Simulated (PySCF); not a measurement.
## Static response to an electric field

Compound: C5H10NP.
Geometry (GFN2-xTB, Å), atoms numbered from 1 in this order:
```xyz
17
C5H10NP angstrom
C     -2.012   -0.385   -0.764
P     -0.610   -0.348    0.390
N     -1.094   -1.011    1.710
C      0.876   -1.006   -0.538
C      1.945   -0.018   -0.203
C      1.554    1.162    0.256
C      0.084    1.390    0.386
H     -1.750    0.059   -1.722
H     -2.304   -1.425   -0.894
H     -2.838    0.155   -0.307
H     -0.409   -1.048    2.452
H      0.688   -1.038   -1.615
H      1.122   -2.017   -0.205
H      2.981   -0.288   -0.339
H      2.242    1.947    0.534
H     -0.180    1.913    1.308
H     -0.303    1.969   -0.457
```

Level: wB97X-D/def2-SVPD (PySCF), static field, nuclei fixed, core orbitals frozen in the response. The polarisability tensor in these axes (au):

```
x   93.23  3.42 -3.43
y    3.42 87.44  1.96
z   -3.43  1.96 79.43
```

Question: Give the principal values, the mean and the anisotropy Δα = √{½[(α1 − α2)² + (α2 − α3)² + (α1 − α3)²]}.

Answer: Principal values 77.83, 87.10 and 95.17 au; mean 86.70 au = 12.85 Å³ = 14.29 × 10⁻⁴⁰ C²·m²/J; Δα = 15.03 au (17 % of the mean).

Question: What is the dipole moment, and where does it point?

Answer: (1.75, 1.60, -2.62) D, 3.53 D in size, pointing from the negative to the positive side. Measured along this direction, the outermost atoms are H11 at the negative end and H14 and H15 at the positive end.

Question: Refractivity n − 1 of an ideal gas of it at 400 K and 1 atm, from the electronic α?

Answer: N = p/kT = 1.8347 × 10¹⁹ cm⁻³, so n − 1 = 2π × N × 12.85 × 10⁻²⁴ cm³ = 1481 × 10⁻⁶ at long wavelengths.

Question: In TDDFT the mean static polarisability is Σ f/ω² over all singlet excitations (ω in hartree). How much of it do the 8 lowest give? Their energies (eV) and oscillator strengths: 5.97, 0.0215; 6.11, 0.0210; 6.80, 0.0187; 6.85, 0.0444; 7.06, 0.0094; 7.12, 0.0000; 7.33, 0.0594; 7.39, 0.0752.

Answer: They add up to 3.84 au, 4.4 % of the 86.70 au; the largest single term is 1.02 au, from the state at 7.39 eV. Terms in order: 0.45, 0.42, 0.30, 0.70, 0.14, 0.00, 0.82, 1.02 au. Higher excitations give the rest. The strengths listed sum to 0.249.

Question: Traceless (Buckingham) quadrupole moment about the centre of nuclear charge: eigenvalues?

Answer: -12.90, 5.27, 7.63 D·Å. The values depend on the origin, since the dipole doesn't vanish. The electronic extent ⟨r²⟩ about the same centre is 863 bohr², a root-mean-square distance of 1.97 Å for the 62 electrons.

Question: What depolarisation ratio follows for Rayleigh scattering of linearly polarised light, taking the static tensor?

Answer: ρ = 3Δα²/(45ᾱ² + 4Δα²) = 677.4/(338257 + 903.2) = 0.002.

Question: Molar refractivity from α?

Answer: Lorentz–Lorenz: R = (4π/3)N_A α = 2.5225 cm³/(mol·Å³) × 12.85 Å³ = 32.4 cm³/mol, in the limit of long wavelengths.

The structure is a single GFN2-xTB conformer in the gas phase; no vibrational or solvent corrections.

Timing: the TDDFT wB97X-D/def2-SVPD run behind this (17 atoms in its input) took 86 s (wall time) on one thread of Arm Neoverse N1, with a peak memory of 0.94 GiB. The host was shared, so the time is rough.
